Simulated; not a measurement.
One start relaxed at several levels (unnamed code in def2-TZVP; the program runs unrestricted): Ga(Me)2, multiplicity 2.

```xyz
9

Ga     0.7411    -0.1066     0.8680
C      1.4197     0.2145    -1.1542
H      2.1195    -0.5413    -1.4711
H      1.9109     1.1689    -1.2757
H      0.5591     0.1285    -1.8340
C     -1.4274    -0.2086     1.1930
H     -1.7926    -1.0744     0.6753
H     -1.8737     0.7004     0.7725
H     -1.6567    -0.2813     2.2262
```
Charge 0, spin multiplicity 2.

Bonds are judged by distance (1.2 times the sum of covalent radii, 1.32 for bridging hydrogen, 1.5 where pieces are held stiffly; atoms across a flat four-ring of two O, N, S or halogen bridges, and doubly bridged s-block atoms, are not joined).

The multiplicity alone is fixed; the levels may sit in different spatial states.

```tsv
level	first stationary point	lowering from it (kcal/mol)	final structure	point group	C–Ga bonds (Å)	C–H bonds (Å)	lowest mode (cm⁻¹)	rough cost (core-s, shared machine)
PBE	minimum	0.0	same bonds, bent, 118°	C1	2.019	1.096 to 1.102	38	300
r2SCAN	minimum	0.0	same bonds, bent, 117°	C1	1.997	1.089 to 1.095	26	500
B3LYP (VWN5)	minimum	0.0	same bonds, bent, 118°	C1	2.022 to 2.023	1.088 to 1.094	42	400
PBE0	minimum	0.0	(withheld)	C1	(withheld)	1.089 to 1.095	37	500
```

Task: Estimate the withheld PBE0 entries.

Result: 
- PBE0, final structure: same bonds, bent, 119°
- PBE0, C–Ga bonds (Å): 1.999

No other multiplicity that converged ends lower. At the end point <S²> = 0.75.
